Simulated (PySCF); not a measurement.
**CH3B, SMILES `[CH]B` (charge 0, multiplicity 3)**

Method: PBE0-D3(BJ)/def2-TZVP run with PySCF.

```json
{
  "highest_occupied_spin_orbital": "-7.13 eV",
  "dipole_moment": "0.97 D",
  "total_energy": "-64.5400 Ha",
  "cost": "very roughly 17 core-seconds"
}
```

Bonded distances (Å): B1–C2 1.496, B1–H3 1.196, B1–H4 1.202, C2–H5 1.082. Angles (°): C2–B1–H3 120.8, C2–B1–H4 119.9, H3–B1–H4 119.3, B1–C2–H5 144.8.
Charge 0, spin multiplicity 3.
